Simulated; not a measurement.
Reactions of CH$_{6}$BClGeO (`OC[B](Cl)[GeH3]`).

Calculated with an electronic-structure code (gas phase, PBE0-D4/def2-TZVP geometries, no zero-point term in ΔE). CBS: MP2 limit from def2 TZ/QZ plus the TZ coupled-cluster correction, frozen cores. This one scheme is used for every species. def2 core potentials past Kr. For Ge, Se, Te outer-core shells are correlated without core-valence functions, which leaves a few kJ/mol of doubt a bond. Scalar relativity is left out up to krypton. One conformer a species, not always the lowest.

(1) Order these by ΔE at CCSD(T)/CBS, lowest first. (Best estimate.)
A. `OC[B](Cl)[GeH3]` + `BC(=C)O` → `BC(=C)[O][GeH3]` + `OCBCl`
B. `OC[B](Cl)[GeH3]` + `NC[TeH]` → `NB(Cl)CO` + `[GeH3][CH2][TeH]`
C. `OC[B](Cl)[GeH3]` + `[SiH3][SeH]` → `[SiH3][Se][GeH3]` + `OCBCl`
D. `OC[B](Cl)[GeH3]` + `C=COC(=C)N` → `C=C(N)[O][GeH3]` + `C=CB(Cl)CO`

Largest T1 diagnostic: 0.013, for `BC(=C)[O][GeH3]`.

## Answers

(1) B (-213.5 kJ/mol), D (-120.8 kJ/mol), C (-73.9 kJ/mol), A (-28.2 kJ/mol).

Wall-clock times of runs on species here: PBE0-D4/def2-TZVP vibrational analysis (5 runs), 33 s to 6.5 min each. They ran on 2 to 4 threads of various Arm Neoverse and Intel Xeon processors (where recorded). Some shared hosts; development build.
